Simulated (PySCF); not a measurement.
PySCF job for C₆H₆O, SMILES C#CCC1=COC1, C-PCM-PBE0/def2-SVP. Geometry optimised at B3LYP-D3(BJ)/def2-SVP. This is a generated structure with no PubChem entry under its InChIKey; it may be hypothetical. Other conformers were not sampled.

```python
import numpy as np
from pyscf import gto, scf, dft
from pyscf.solvent import pcm

mol = gto.M(
    atom='''
    C     2.35846083   -0.95676145   -1.60845785
    C     1.62836965   -1.01767659   -0.64434581
    C     0.71532257   -1.08159313    0.50320398
    C    -0.33068380   -0.01700821    0.47868000
    C    -0.77826757    0.97350117    1.27082164
    O    -1.76455878    1.47860328    0.44420587
    C    -1.36830255    0.44573072   -0.52163627
    H     3.01237777   -0.90318089   -2.45802843
    H     1.29253338   -0.99754650    1.43991573
    H     0.24872024   -2.08539840    0.52384773
    H    -0.58303092    1.41008455    2.25299276
    H    -2.20981534   -0.23342403   -0.73189163
    H    -0.99370948    0.90348386   -1.45007721
    ''',
    basis='def2-SVP',
    charge=0,
    spin=0,
    max_memory=1600,
    verbose=3,
)
mf = dft.RKS(mol, xc='pbe0').density_fit(auxbasis='def2-universal-jkfit')
mf.grids.level = 3
mf.conv_tol = 1e-9
mf.max_cycle = 100
mf.kernel()
res = {}
for name, eps in {'water': 78.355, 'toluene': 2.3741, '1-octanol': 9.8629}.items():
    s = mf.PCM()
    s.with_solvent.method, s.with_solvent.eps, s.with_solvent.lebedev_order = 'C-PCM', eps, 29
    s.kernel(mf.make_rdm1())
    res[name] = (s.e_tot, eps, s.dip_moment(), s.mo_energy, s.converged)
    print(f'{name}: electrostatic solvation free energy {(s.e_tot - mf.e_tot) * 627.509474:.3f} kcal/mol')
```

Log of the run:

```
converged SCF energy = -306.738599816937

WARN: PCM is an experimental feature. It is still in testing.
Features and APIs may be changed in the future.

converged SCF energy = -306.747843806101
Dipole moment(X, Y, Z, Debye):  0.57317, -1.42559,  0.23876
water: electrostatic solvation free energy -5.801 kcal/mol

WARN: PCM is an experimental feature. It is still in testing.
Features and APIs may be changed in the future.

converged SCF energy = -306.743773861148
Dipole moment(X, Y, Z, Debye):  0.53944, -1.25330,  0.18865
toluene: electrostatic solvation free energy -3.247 kcal/mol

WARN: PCM is an experimental feature. It is still in testing.
Features and APIs may be changed in the future.

converged SCF energy = -306.746927268763
Dipole moment(X, Y, Z, Debye):  0.56583, -1.38458,  0.22650
1-octanol: electrostatic solvation free energy -5.226 kcal/mol
```

The run converged.
